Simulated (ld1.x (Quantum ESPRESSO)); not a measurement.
**Logarithmic derivatives: uranium (U), TM**

```
Element                 : U
Generator               : ld1.x (Quantum ESPRESSO) 7.5
Type                    : norm-conserving Troullier–Martins (Kleinman–Bylander form)
Functional              : BLYP
Relativity              : fully relativistic
Frozen core             : [Xe] 4f14 5d10
Valence charge          : 14
Reference configuration : 5f3 6s2 6p6 6d0 7s0 7p0 (charge +3)
Partial waves           : 6s (bound): rc 1.65 bohr; 6d (bound, empty): rc 3.75 bohr; 5f (bound): rc 1.68 bohr; 6p (bound): rc 3.10 bohr
Local potential         : the p channel
Core correction         : Bessel-smoothed model core inside 1.10 bohr
```

Open shells are filled in proportion to 2j + 1 (rel_dist='average').

The phase is arctan(r·u′/u) with u = r·R(r), unwrapped; energies in Ry, scanned from -7 to 5 Ry. A pole is an energy at which the radial function vanishes at the test radius. The pseudo phase is shifted by a multiple of π to meet the all-electron one at the reference energy, and phase errors are pseudo minus all-electron; the curves can meet again beyond the range given. Levels narrower than the energy grid can be missing from the lists of poles. n/a: not evaluated, since a narrow level or a reset projector energy made the automatic matching unsafe.

Task: For each channel, where are the poles, and over which energies does the pseudopotential scatter like the atom?

Result:

```tsv
channel	radius (bohr)	reference energy (Ry)	poles, all-electron	poles, pseudo	unbroken range about the reference energy with phases within 0.05 rad	phase error 1 Ry above the reference energy (rad)
s	4.04	-5.14	-1.03, 2.93	-0.79, 3.67	n/a	n/a
p1/2	4.04	-3.83	-0.38, 3.74	-3.34, -0.43, 3.03	n/a	n/a
p3/2	4.04	-3.16	-3.13, 0.07, 4.45	-3.34, -0.43, 3.03	not even at the reference energy	-0.028
d3/2	4.04	-1.67	-1.49, 1.46	-1.49, 1.21	below -0.5	-0.023
d5/2	4.04	-1.61	-1.41, 1.59	-1.41, 1.27	below -0.5	-0.025
f5/2	4.04	-1.90	-1.88, 0.48, 3.92	-1.88, 0.44, 4.35	below -0.8	-0.025
f7/2	4.04	-1.83	-1.82, 0.51, 3.98	-1.82, 0.47, 4.39	below -0.8	-0.034
```

An occupied level of the Bessel-basis test differs from the generator's by 1.34 Ry, so cutoffs and ghosts were not judged. The potential misses its own reference levels by up to 6.4 eV, so it is not fit for use.

Phases in the p3/2 channel:

```tsv
E (Ry)	all-electron	pseudo
-7.00	1.464	1.464
-6.74	1.461	1.461
-6.48	1.458	1.458
-6.22	1.454	1.454
-5.96	1.451	1.451
-5.70	1.447	1.447
-5.44	1.442	1.442
-5.18	1.438	1.438
-4.92	1.432	1.432
-4.66	1.426	1.425
-4.40	1.418	1.418
-4.14	1.409	1.408
-3.88	1.397	1.396
-3.62	1.380	1.372
-3.36	1.339	-1.336
-3.10	-1.653	-1.750
-2.84	-1.760	-1.782
-2.58	-1.796	-1.813
-2.32	-1.835	-1.857
-2.06	-1.891	-1.927
-1.80	-1.986	-2.066
-1.54	-2.190	-2.474
-1.28	-2.813	-3.751
-1.02	-3.957	-4.405
-0.76	-4.402	-4.600
-0.50	-4.564	-4.694
-0.24	-4.649	-4.759
0.02	-4.704	-4.816
0.28	-4.746	-4.880
0.54	-4.785	-4.975
0.80	-4.826	-5.172
1.06	-4.875	-5.858
1.32	-4.947	-7.151
1.58	-5.078	-7.537
1.84	-5.418	-7.671
2.10	-6.541	-7.740
2.36	-7.345	-7.784
2.62	-7.577	-7.815
2.88	-7.677	-7.841
3.14	-7.733	-7.863
3.40	-7.770	-7.885
3.66	-7.798	-7.907
3.92	-7.819	-7.933
4.18	-7.837	-7.964
4.44	-7.854	-8.009
4.70	-7.869	-8.085
4.96	-7.884	-8.257
```

Time and hardware: the run behind this took 13 s of wall time on one thread (processor not recorded).
